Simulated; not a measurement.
Results at the PBE0-D4/def2-TZVP geometry: ideal-gas entropy at 298 K and 1 bar (rigid rotor, harmonic PBE0-D4/def2-TZVP) 407 J/(mol·K); LUMO energy (ωB97M-V/def2-TZVPP) -0.15 eV; HOMO energy (B3LYP/def2-TZVPP) -6.73 eV.

Each molecule was computed in one conformer, which needn't be the lowest.

Problem. Which molecule gave them?
A. `OC(F)=[Se]`
B. `B[SiH](Br)N=C`
C. `O=C([SiH3])[SiH](O)Cl`
D. `S[CH2][GaH2]`

Solution. C. The others give `B[SiH](Br)N=C`: 361, 0.61, -7.49; `S[CH2][GaH2]`: 311, 0.96, -6.72; `OC(F)=[Se]`: 290, 0.43, -6.72.

B3LYP here is the variant with VWN-RPA as its local correlation; programs differ in this.

Wall times of runs on species here: PBE0-D4/def2-TZVP vibrational analysis (4 runs), 70 s to 3.9 min each. They ran on 2 to 4 threads of Arm Neoverse V1 or Arm Neoverse V2 (where recorded). Some shared hosts; development build.
